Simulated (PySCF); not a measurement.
Gas-phase reaction: 3 GeH4 + C4H6 (cyclic) = 2 GeH3 + Ge(CH3)4

Energies from PySCF, thermal terms from the rigid-rotor harmonic-oscillator model, ideal gas at 1 bar. † marks an energy on the PBE0/def2-TZVP geometry and frequencies; other levels use their own. MP2 freezes the core. 6-31G* has spherical d functions here. Open shells (unrestricted): GeH3 (multiplicity 2); the rest are closed-shell singlets. B3LYP is the form with VWN-RPA correlation. Ge: all electrons, no relativistic terms. GeH3: computed as isolated molecules; such fragments, hydroxides, amides, oligomers or adducts are transient or little studied in the gas. MP2 isn't extrapolated to the basis-set limit; its ΔH°(298 K) is -64.1 kJ in def2-SVP and -101.4 kJ in def2-TZVPP. The harmonic model lacks anharmonicity and excited electronic states, which grow with temperature; levels with a mode under 35 cm⁻¹ are left out. Internal rotation in Ge(CH3)4 is treated as a harmonic vibration of one conformer, which makes the entropy rough.

```json
[
 {"level": "B3LYP/6-31G*", "ΔE electronic, kJ": "-95", "ΔH°(298 K), kJ": "-58", "ΔS°(298 K), J/K": "-75", "ΔG°(800 K), kJ": "-5"},
 {"level": "BLYP/def2-TZVP†", "ΔE electronic, kJ": "-86", "ΔH°(298 K), kJ": "-53", "ΔS°(298 K), J/K": "-76", "ΔG°(800 K), kJ": "1"},
 {"level": "HF/def2-TZVP†", "ΔE electronic, kJ": "-146", "ΔH°(298 K), kJ": "-113", "ΔS°(298 K), J/K": "-76", "ΔG°(800 K), kJ": "-60"},
 {"level": "MP2/def2-SVP†", "ΔE electronic, kJ": "-97", "ΔH°(298 K), kJ": "-64", "ΔS°(298 K), J/K": "-76", "ΔG°(800 K), kJ": "-11"},
 {"level": "PBE/def2-SVP", "ΔE electronic, kJ": "-79", "ΔH°(298 K), kJ": "-47", "ΔS°(298 K), J/K": "-75", "ΔG°(800 K), kJ": "6"},
 {"level": "PBE0/def2-SVP†", "ΔE electronic, kJ": "-97", "ΔH°(298 K), kJ": "-64", "ΔS°(298 K), J/K": "-76", "ΔG°(800 K), kJ": "-10"},
 {"level": "ωB97M-V/def2-TZVP†", "ΔE electronic, kJ": "-112", "ΔH°(298 K), kJ": "-79", "ΔS°(298 K), J/K": "-76", "ΔG°(800 K), kJ": "-26"},
 {"level": "ωB97X-V/def2-TZVP†", "ΔE electronic, kJ": "-100", "ΔH°(298 K), kJ": "-67", "ΔS°(298 K), J/K": "-76", "ΔG°(800 K), kJ": "-13"}
]
```
ΔH° is lowest at HF/def2-TZVP† and highest at PBE/def2-SVP. No reference value is set beside these.
